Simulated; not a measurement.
Reactions of C2H7SSb, SMILES `C[S][SbH][CH3]`.

Computed with an electronic-structure code on PBE0-D4/def2-TZVP structures; ΔE is electronic, products minus reactants. CCSD(T)/CBS adds triple-zeta CCSD(T) − MP2 to the extrapolated MP2 energy (def2 sets, frozen cores). This one scheme is used for every species. Triplets are unrestricted, without spin–orbit coupling. Elements past krypton have def2 core potentials. For Sb outer-core shells are correlated without core-valence functions, which leaves a few kJ/mol of doubt a bond. Each species was taken in one conformer, which may not be the lowest.

(1) Order these by ΔE at CCSD(T)/CBS, lowest first. (Estimate.)
A. `C[S][SbH][CH3]` + H₂ → `C[S][SbH2]` + CH₄
B. `C[S][SbH][CH3]` + `CB[SiH2]C` → `[CH3][SbH][CH3]` + `CB[SiH2]SC`
C. `C[S][SbH][CH3]` + CH₃OH → `[CH3][SbH][CH2]O` + CH₃SH
D. `C[S][SbH][CH3]` → `[CH3][SbH][CH2]S`
E. `C[S][SbH][CH3]` + H₂ → `[CH3][SbH2]` + CH₃SH
F. `C[S][SbH][CH3]` + `O=C=N[SiH](F)Cl` → `C[Si](F)(Cl)N=C=O` + `[CH3][SbH][SH]`
G. `C[S][SbH][CH3]` → `[CH2]` (triplet) + `[CH3][SbH][SH]`
H. `C[S][SbH][CH3]` + H₂O → `[CH3][SbH][OH]` + CH₃SH

Largest T1 diagnostic: 0.014, for `O=C=N[SiH](F)Cl`.

Answers

(1) F (-71.2 kJ/mol), A (-37.1 kJ/mol), B (+6.6 kJ/mol), E (+35.8 kJ/mol), H (+48.3 kJ/mol), D (+68.9 kJ/mol), C (+82.3 kJ/mol), G (+423.7 kJ/mol).

Wall-clock times of runs on species here: PBE0-D4/def2-TZVP vibrational analysis (14 runs), 0.15 s to 4.3 min each. They ran on 2 to 4 threads of various AMD EPYC, Arm Neoverse and Intel Xeon processors (where recorded), plus one NVIDIA H100 GPU for one of the runs. Some shared hosts and GPUs; development build.
